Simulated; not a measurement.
Input (B97M-V/def2-TZVPD):

Input:
```yaml
crystal:
  periodic: [false, false, false]
  atoms:
    - {symbol: Si, position_ang: [0.15048973, 0.05647721, 0.00054256]}
    - {symbol: O, position_ang: [-0.12839536, 1.58068075, -0.01961932]}
    - {symbol: O, position_ang: [1.40525273, -0.83930368, 0.02113934]}
    - {symbol: O, position_ang: [-1.29020102, -0.81922526, -0.00071148]}
    - {symbol: H, position_ang: [-2.00010701, -0.16789537, -0.01406420]}
basis:
  gaussian:
    orbitals: def2-TZVPD
hamiltonian:
  xc: {name: B97M-V}
total_charge: -1
output: {forces: true}
```

End of the output:

```
mean field evaluation 1: about -14032.1846 eV, gradient 6.1e1 eV
mean field evaluation 2: about -13962.4122 eV, gradient 1.7e2 eV
mean field evaluation 4: about -14038.3926 eV, gradient 1.3e1 eV
mean field evaluation 8: about -14038.7014 eV, gradient 2.1e-1 eV
mean field evaluation 16: about -14038.6987 eV, gradient 1.9e-4 eV
mean field -14038.69873679 eV, -515.9126628053 hartree, gradient 1.8e-5 eV, S^2 0.000000; 0 other end points of the search recorded, 0 dependent functions left out
the calculation of the forces begins
reference -14038.69880611 eV, -515.9126653529 hartree; 20, 20 occupied and 152, 152 virtual orbitals, 878 factors
Total energy: -14038.69880611 eV, -515.9126653529 hartree
Atom 0 at     0.150490     0.056477     0.000543 Å, force    -0.103371    -0.003641    -0.000786 eV/Å
Atom 1 at    -0.128395     1.580681    -0.019619 Å, force     0.067130    -0.286957     0.003913 eV/Å
Atom 2 at     1.405253    -0.839304     0.021139 Å, force    -0.272775     0.161310    -0.004084 eV/Å
Atom 3 at    -1.290201    -0.819225    -0.000711 Å, force     0.159906     0.237767    -0.001514 eV/Å
Atom 4 at    -2.000107    -0.167895    -0.014064 Å, force     0.149110    -0.108478     0.002471 eV/Å
Dipole moment:    -0.682757    -0.127319    -0.003978 e Å
```

It need not be the lowest isomer of its formula. Whether it binds its extra electron was not tested at this geometry.
